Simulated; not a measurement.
The numbers below are computed, except where a source is named.
Exchange energies: the exact (Fock) value of the Kohn-Sham orbitals and density-functional approximations, in hartree. Species: Sr [Kr] 5s2; K [Ar] 4s1; Hs2+ [Rn] 5f14 6d5 7s1. Level of theory: non-relativistic Kohn-Sham, r2SCAN, spin-polarised, spherical densities, point nucleus; meta-GGA in the generalised Kohn-Sham scheme (a radial shooting solver on a logarithmic mesh with Libxc functionals). Every spin shell is full or empty, so the densities are truly spherical. Functionals are evaluated on that one density, not self-consistently.

functional,Sr,K,Hs2+
exact,-101.907,-32.6688,-561.068
LDA,-96.357,-30.211,-542.34
revPBE,-101.65,-32.603,-559.48
OPTX,-102.83,-32.701,-573.52
AM05,-96.787,-30.493,-543.19
SOGGA,-99.342,-31.562,-552.00
B86b,-101.95,-32.682,-560.79
TPSS,-101.75,-32.715,-558.19
r2SCAN,-101.86,-32.671,-559.63
Tao-Mo,-101.19,-32.592,-556.34
TASK,-99.411,-31.694,-551.98
MVS,-101.94,-32.611,-561.20

Run times: 3 timed runs behind this needed 0.15 to 0.31 s of wall time each, on one thread (processor not recorded).
